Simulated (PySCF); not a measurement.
Constitutional and geometric isomers with formula CH4B2O. Gas-phase values, no solvent. One relaxed conformer stands for each flexible species; it need not be the lowest. Strings in code marks are SMILES.

All values below come from PySCF with B3LYP-D3(BJ)/def2-TZVP. All candidates: neutral, multiplicity 1. B3LYP has the VWN-RPA correlation part, as in Gaussian. Delta-SCF ions had no search for a lower state. Excitations are Tamm–Dancoff values on a coarser integration grid. The basis has no diffuse functions, so Rydberg states are missing or too high.

```yaml
S1 excitation (TDA): 0.08 eV
vertical ionisation energy (Delta-SCF): 7.96 eV
T1 excitation (TDA): 2.84 eV
```

Identify which member has these values.
A. `C=BBO`
B. `B1BOC1`
C. `OC1BB1`
D. `B=BCO`

D, `B=BCO`. The others give `B1BOC1`: 3.27 eV, 10.03 eV, 2.37 eV; `C=BBO`: 3.37 eV, 9.18 eV, 2.99 eV; `OC1BB1`: 4.53 eV, 9.18 eV, 3.42 eV
